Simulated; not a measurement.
Values are calculated unless marked as measured or tabulated.
Kinetic energies: the exact non-interacting value of the Kohn-Sham orbitals and orbital-free approximations, in hartree. Species: Sn4+ [Kr] 4d10; Rg [Rn] 5f14 6d10 7s1; Es21+ [Xe] 4f14 5d10. Level of theory: non-relativistic Kohn-Sham, exchange-only B88, spin-polarised, spherical densities, point nucleus (a radial shooting solver on a logarithmic mesh with Libxc functionals). Every spin shell is full or empty, so the densities are truly spherical. Functionals are evaluated on that one density, not self-consistently.

functional,Sn4+,Rg,Es21+
exact,6019.71,40076.4,30404.6
Thomas-Fermi,5701.2,38416,29095
von Weizsacker,2503.2,12700,10080
TF + vW,8204.4,51116,39175
TF + vW/9,5979.4,39827,30215
LC94,6024.1,40093,30421
APBEK,6027.3,40098,30426
revAPBEK,6038.1,40144,30464
Perdew 92,5979.9,39830,30217
Thakkar,5985.6,39732,30159
Pearson,5964.5,39780,30173
LKT,7176.5,45718,34914
PG1,6928.9,44460,33917
DePristo-Kress,6014.4,39997,30351
Ernzerhof,5996.3,39898,30274

Run times: 3 timed runs behind this took 0.29 to 0.54 s of wall time each, on one thread (processor not recorded).
